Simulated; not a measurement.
A nudged elastic band was laid between two geometries of AlCl2H3O (7 atoms, charge 0, multiplicity 1).

Computed with RKS B3LYP-D4/6-31G* in the program.

```json
{
 "movable images": "7",
 "climbing image": "yes",
 "spring": "5.0 eV/Å²",
 "optimiser": "quadratic models (default)",
 "start path": "through a guess of the saddle point",
 "force threshold": "0.03 eV/Å",
 "iteration limit": "60",
 "end points": "relaxed"
}
```

First end point:

```xyz
7
Properties=species:S:1:pos:R:3
Al 0.075 0.020 0.123
H 0.024 0.709 1.539
Cl 1.827 0.223 -1.059
Cl -1.761 -0.152 -0.979
O 0.106 -1.900 0.679
H -0.617 -2.390 0.243
H 0.018 -2.034 1.639
```

Last end point:

```xyz
7
Properties=species:S:1:pos:R:3
Al 0.047 -0.716 -0.487
H -0.005 0.293 2.079
Cl 1.814 0.342 -0.830
Cl -1.799 0.222 -0.837
O 0.152 -2.349 -0.038
H -0.642 -2.884 0.087
H 0.103 -0.433 2.210
```

Task: Which bonds break or form, and what moves?

Result: Bonds broken: Al1–H2, O5–H7. Bonds formed: H2–H7. AlCl2H3O becomes AlCl2HO + H2.

Task: What energy profile does the band end with?

Result: The forces met the threshold. The highest image is number 4 of 0 to 8, 92.1 kJ/mol above the first end and 98.8 kJ/mol above the last; the last end lies 6.7 kJ/mol below the first. A vibrational analysis at the climbing image gives one clearly imaginary mode, 1360i cm⁻¹: a first-order saddle point. The orbitals stay closed-shell, which can raise the energy where a bond breaks towards radicals; this wasn't checked here.

```json
{"image": "0", "path coordinate (Å)": "0.00", "energy (kJ/mol)": "0.0", "Al1–H2 (Å)": "1.58", "O5–H7 (Å)": "0.97", "H2–H7 (Å)": "2.74"}
{"image": "1", "path coordinate (Å)": "0.36", "energy (kJ/mol)": "4.2", "Al1–H2 (Å)": "1.58", "O5–H7 (Å)": "0.97", "H2–H7 (Å)": "2.35"}
{"image": "2", "path coordinate (Å)": "0.72", "energy (kJ/mol)": "18.7", "Al1–H2 (Å)": "1.59", "O5–H7 (Å)": "0.98", "H2–H7 (Å)": "1.92"}
{"image": "3", "path coordinate (Å)": "1.09", "energy (kJ/mol)": "50.5", "Al1–H2 (Å)": "1.64", "O5–H7 (Å)": "1.02", "H2–H7 (Å)": "1.48"}
{"image": "4", "path coordinate (Å)": "1.45", "energy (kJ/mol)": "92.1", "Al1–H2 (Å)": "1.75", "O5–H7 (Å)": "1.26", "H2–H7 (Å)": "1.06"}
{"image": "5", "path coordinate (Å)": "1.86", "energy (kJ/mol)": "40.1", "Al1–H2 (Å)": "1.97", "O5–H7 (Å)": "1.70", "H2–H7 (Å)": "0.80"}
{"image": "6", "path coordinate (Å)": "2.27", "energy (kJ/mol)": "4.3", "Al1–H2 (Å)": "2.27", "O5–H7 (Å)": "2.13", "H2–H7 (Å)": "0.75"}
{"image": "7", "path coordinate (Å)": "2.68", "energy (kJ/mol)": "-5.3", "Al1–H2 (Å)": "2.55", "O5–H7 (Å)": "2.54", "H2–H7 (Å)": "0.75"}
{"image": "8", "path coordinate (Å)": "3.09", "energy (kJ/mol)": "-6.7", "Al1–H2 (Å)": "2.76", "O5–H7 (Å)": "2.95", "H2–H7 (Å)": "0.75"}
```

Task: What is the geometry of the highest image?

Result: 
```xyz
7
Properties=species:S:1:pos:R:3
Al 0.065 -0.298 -0.110
H 0.027 -0.066 1.628
Cl 1.839 0.412 -0.971
Cl -1.801 0.139 -0.984
O 0.139 -1.996 0.602
H -0.617 -2.602 0.522
H 0.021 -1.116 1.498
```

Task: What are the harmonic wavenumbers there?

Result: 1360i, 145, 156, 240, 356, 436, 555, 590, 713, 771, 1045, 1404, 1692, 1906, 3754 cm⁻¹.

Time of the run: 4.2 min on 1 thread of Arm Neoverse V1 (shared host), peak memory 0.16 GiB.
